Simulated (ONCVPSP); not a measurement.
**PBE ONCV dataset for astatine (At), scalar-relativistic all-electron reference.**

Input for ONCVPSP 4.0.1:

```
# ATOM AND REFERENCE CONFIGURATION
# atsym  z   nc   nv     iexc    psfile
  At 85.00   10    5        4      upf
#
#   n    l    f
    1    0    2.00
    2    0    2.00
    2    1    6.00
    3    0    2.00
    3    1    6.00
    3    2   10.00
    4    0    2.00
    4    1    6.00
    4    2   10.00
    4    3   14.00
    5    0    2.00
    5    1    6.00
    5    2   10.00
    6    0    2.00
    6    1    5.00
#
# PSEUDOPOTENTIAL AND OPTIMIZATION
# lmax
    2
#
#   l,   rc,      ep,       ncon, nbas, qcut
    0    1.35    0.00    4    7    6.80
    1    1.40    0.00    4    7    8.80
    2    1.80    0.00    3    7    7.30
#
# LOCAL POTENTIAL
# lloc, lpopt,  rc(5),   dvloc0
    4    2    0.90    0.00
#
# VANDERBILT-KLEINMAN-BYLANDER PROJECTORs
# l, nproj, debl
    0    2    1.20
    1    2    2.80
    2    1    1.90
#
# MODEL CORE CHARGE
# icmod, fcfact, rcfact
    0    0.00    0.00
#
# LOG DERIVATIVE ANALYSIS
# epsh1, epsh2, depsh
   -8.00    5.00    0.04
#
# OUTPUT GRID
# rlmax, drl
    6.00    0.01
#
# TEST CONFIGURATIONS
# ncnf
    4
# nvcnf
#   n    l    f
    5
    5    0    2.00
    5    1    6.00
    5    2   10.00
    6    0    2.00
    6    1    4.00
#
    5
    5    0    2.00
    5    1    6.00
    5    2   10.00
    6    0    2.00
    6    1    3.00
#
    5
    5    0    2.00
    5    1    6.00
    5    2   10.00
    6    0    2.00
    6    1    2.00
#
    5
    5    0    1.00
    5    1    6.00
    5    2   10.00
    6    0    2.00
    6    1    5.00
#
```

Command:

```bash
oncvpsp.x < At.dat > At.out
```

The program printed (shortened: citation, most of the input echo, consistency checks and plot data are left out):

```
ONCVPSP  (Optimized Norm-Conservinng Vanderbilt PSeudopotential)
scalar-relativistic version 4.0.1

#   n    l    f        energy (Ha)
    1    0    2.00    -3.5259078E+03
    2    0    2.00    -6.3919968E+02
    2    1    6.00    -5.4342919E+02
    3    0    2.00    -1.5595694E+02
    3    1    6.00    -1.2879705E+02
    3    2   10.00    -1.0241923E+02
    4    0    2.00    -3.6733021E+01
    4    1    6.00    -2.7841904E+01
    4    2   10.00    -1.7958940E+01
    4    3   14.00    -7.1474261E+00
    5    0    2.00    -6.8546712E+00
    5    1    6.00    -4.2933708E+00
    5    2   10.00    -1.4561450E+00
    6    0    2.00    -7.1198927E-01
    6    1    5.00    -2.4501323E-01

Reference configufation results
  iterations    24
  all-electron total energy (Ha)   -2.28679255D+04

Begin loop to  construct optimized pseudo wave functions
and semi-local pseudopoentials for all angular momenta

Calculating optimized projector #   1

 for l=   0

    Fraction of norm inside rc  0.975525
    Optimizing pswf for qcut=   6.80 a_B^-1,  ecut=  23.14 Ha
    Residual kinetic energy error=  1.57D-03 Ha

    Energy error per electron        Cutoff
         Ha          eV             Ha
         0.01000     0.27211       16.25
         0.00100     0.02721       32.32
         0.00010     0.00272       67.80
         0.00001     0.00027       98.21

Calculating optimized projector #   2

 for l=   0

    Fraction of norm inside rc  0.148509
    Optimizing pswf for qcut=   6.80 a_B^-1,  ecut=  23.14 Ha
    Residual kinetic energy error=  4.08D-03 Ha

    Energy error per electron        Cutoff
         Ha          eV             Ha
         0.01000     0.27211       19.14
         0.00100     0.02721       44.09
         0.00010     0.00272       87.70
         0.00001     0.00027      100.68

Calculating optimized projector #   1

 for l=   1

    Fraction of norm inside rc  0.943707
    Optimizing pswf for qcut=   8.80 a_B^-1,  ecut=  38.73 Ha
    Residual kinetic energy error=  2.19D-05 Ha

    Energy error per electron        Cutoff
         Ha          eV             Ha
         0.01000     0.27211       16.31
         0.00100     0.02721       20.63
         0.00010     0.00272       33.91
         0.00001     0.00027       56.77

Calculating optimized projector #   2

 for l=   1

    Fraction of norm inside rc  0.060999
    Optimizing pswf for qcut=   8.80 a_B^-1,  ecut=  38.73 Ha
    Residual kinetic energy error=  4.55D-05 Ha

    Energy error per electron        Cutoff
         Ha          eV             Ha
         0.01000     0.27211       14.02
         0.00100     0.02721       19.75
         0.00010     0.00272       35.69
         0.00001     0.00027       73.24

Calculating optimized projector #   1

 for l=   2

    Fraction of norm inside rc  0.934400
    Optimizing pswf for qcut=   7.31 a_B^-1,  ecut=  26.72 Ha
    Residual kinetic energy error=  4.85D-05 Ha

    Energy error per electron        Cutoff
         Ha          eV             Ha
         0.01000     0.27211       19.20
         0.00100     0.02721       22.72
         0.00010     0.00272       26.12
         0.00001     0.00027       61.08

Construct Vanderbilt / Kleinmman-Bylander projectors

B matrix Hermiticity error, ll=   0
   1   2    2.0150E-03

  Orthonormal projector coefficients  1.3679E+01  4.1658E+00

B matrix Hermiticity error, ll=   1
   1   2    8.4351E-04

  Orthonormal projector coefficients  9.6691E+00  2.5456E+00

Pseudoatom total energy -262.361219

Diagnostic tests using Vanderbilt-Kleinman-Bylander pseudopotentials
  1 or more projectors used as specified by nproj input data

   l    rcore       rmatch      e in        delta e   norm test  slope test

   0   1.3545133   1.3956393  -6.8546712   0.0000123   1.0004150   1.0003791
   0   1.3545133   1.3956393  -0.7119893   0.0000152   1.0000917   1.0000699

   1   1.4040131   1.4466420  -4.2933708   0.0000042   1.0003205   1.0003196
   1   1.4040131   1.4466420  -0.2450132   0.0000179   1.0000913   1.0000734

   2   1.8050380   1.8598429  -1.4561450  -0.0000441   0.9999582   0.9999508

 Testing for bound ghosts
   n   l    E NL Schr. Eq   E Basis Diag.   E Cutoff

   1   0       -6.854659       -6.854656    104.38
   2   0       -0.711974       -0.693162    104.38

   2   1       -4.293367       -4.293363    114.02
   3   1       -0.244995       -0.171804    114.02

   3   2       -1.456189       -1.456084     57.14

 Testing for highly-localized positive-energy ghosts
       l    <radius>/rc     E Basis Diag.   E Cutoff

       0        0.992952        8.711881    104.38  WARNING - GHOST(+)

Test configuration 0

   n   l     f        eae           eps        diff
   1   0  2.0000-3525.90782463
   2   0  2.0000 -639.19967715
   2   1  6.0000 -543.42919393
   3   0  2.0000 -155.95694327
   3   1  6.0000 -128.79705106
   3   2 10.0000 -102.41922973
   4   0  2.0000  -36.73302083
   4   1  6.0000  -27.84190442
   4   2 10.0000  -17.95893962
   4   3 14.0000   -7.14742611
   5   0  2.0000   -6.85467115   -6.85465882    1.23D-05
   5   1  6.0000   -4.29337083   -4.29336668    4.15D-06
   5   2 10.0000   -1.45614503   -1.45618910   -4.41D-05
   6   0  2.0000   -0.71198927   -0.71197407    1.52D-05
   6   1  5.0000   -0.24501323   -0.24499533    1.79D-05

    Total energies and differences
      AE_ref= -2.28679255D+04  AE_tst= -2.28679255D+04  dif=  0.00D+00
      PS_ref= -2.62361219D+02  PS_tst= -2.62361219D+02  dif=  0.00D+00
      PSP excitation error=  0.00D+00

Test configuration 1

   n   l     f        eae           eps        diff
   1   0  2.0000-3526.24160314
   2   0  2.0000 -639.53243997
   2   1  6.0000 -543.76203801
   3   0  2.0000 -156.28927507
   3   1  6.0000 -129.12938795
   3   2 10.0000 -102.75155250
   4   0  2.0000  -37.06503413
   4   1  6.0000  -28.17387823
   4   2 10.0000  -18.29086013
   4   3 14.0000   -7.47928681
   5   0  2.0000   -7.18556104   -7.18610669   -5.46D-04
   5   1  6.0000   -4.62401793   -4.62426425   -2.46D-04
   5   2 10.0000   -1.78542572   -1.78547423   -4.85D-05
   6   0  2.0000   -1.02410214   -1.02411533   -1.32D-05
   6   1  4.0000   -0.53167626   -0.53166067    1.56D-05

    Total energies and differences
      AE_ref= -2.28679255D+04  AE_tst= -2.28675402D+04  dif=  3.85D-01
      PS_ref= -2.62361219D+02  PS_tst= -2.61975744D+02  dif=  3.85D-01
      PSP excitation error= -1.70D-04

Test configuration 2

   n   l     f        eae           eps        diff
   1   0  2.0000-3526.62044434
   2   0  2.0000 -639.90940114
   2   1  6.0000 -544.13914219
   3   0  2.0000 -156.66541261
   3   1  6.0000 -129.50553268
   3   2 10.0000 -103.12767897
   4   0  2.0000  -37.44053112
   4   1  6.0000  -28.54929243
   4   2 10.0000  -18.66616850
   4   3 14.0000   -7.85447894
   5   0  2.0000   -7.55881277   -7.56047296   -1.66D-03
   5   1  6.0000   -4.99670700   -4.99746095   -7.54D-04
   5   2 10.0000   -2.15545768   -2.15550700   -4.93D-05
   6   0  2.0000   -1.36852971   -1.36863626   -1.07D-04
   6   1  3.0000   -0.84792183   -0.84793781   -1.60D-05

    Total energies and differences
      AE_ref= -2.28679255D+04  AE_tst= -2.28668529D+04  dif=  1.07D+00
      PS_ref= -2.62361219D+02  PS_tst= -2.61288086D+02  dif=  1.07D+00
      PSP excitation error= -5.14D-04

Test configuration 3

   n   l     f        eae           eps        diff
   1   0  2.0000-3527.03698057
   2   0  2.0000 -640.32310188
   2   1  6.0000 -544.55305339
   3   0  2.0000 -157.07784334
   3   1  6.0000 -129.91797240
   3   2 10.0000 -103.54009837
   4   0  2.0000  -37.85194815
   4   1  6.0000  -28.96057619
   4   2 10.0000  -19.07728653
   4   3 14.0000   -8.26541695
   5   0  2.0000   -7.96669666   -7.97011759   -3.42D-03
   5   1  6.0000   -5.40363414   -5.40520550   -1.57D-03
   5   2 10.0000   -2.55825680   -2.55831650   -5.97D-05
   6   0  2.0000   -1.73768693   -1.73799644   -3.10D-04
   6   1  2.0000   -1.18711468   -1.18722420   -1.10D-04

    Total energies and differences
      AE_ref= -2.28679255D+04  AE_tst= -2.28658376D+04  dif=  2.09D+00
      PS_ref= -2.62361219D+02  PS_tst= -2.60272225D+02  dif=  2.09D+00
      PSP excitation error= -1.09D-03

Test configuration 4

   n   l     f        eae           eps        diff
   1   0  2.0000-3526.71602138
   2   0  2.0000 -639.97597182
   2   1  6.0000 -544.20623853
   3   0  2.0000 -156.72150169
   3   1  6.0000 -129.56147444
   3   2 10.0000 -103.18369086
   4   0  2.0000  -37.48685876
   4   1  6.0000  -28.59350895
   4   2 10.0000  -18.70744156
   4   3 14.0000   -7.89125031
   5   0  1.0000   -7.51157406   -7.56085107   -4.93D-02
   5   1  6.0000   -4.91650585   -4.94117219   -2.47D-02
   5   2 10.0000   -2.01644892   -2.01040317    6.05D-03
   6   0  2.0000   -1.11179025   -1.11481603   -3.03D-03
   6   1  5.0000   -0.58169041   -0.58254663   -8.56D-04

    Total energies and differences
      AE_ref= -2.28679255D+04  AE_tst= -2.28607540D+04  dif=  7.17D+00
      PS_ref= -2.62361219D+02  PS_tst= -2.55158976D+02  dif=  7.20D+00
      PSP excitation error= -3.08D-02
```

The run took about 3.5 s on one core of a shared server CPU.
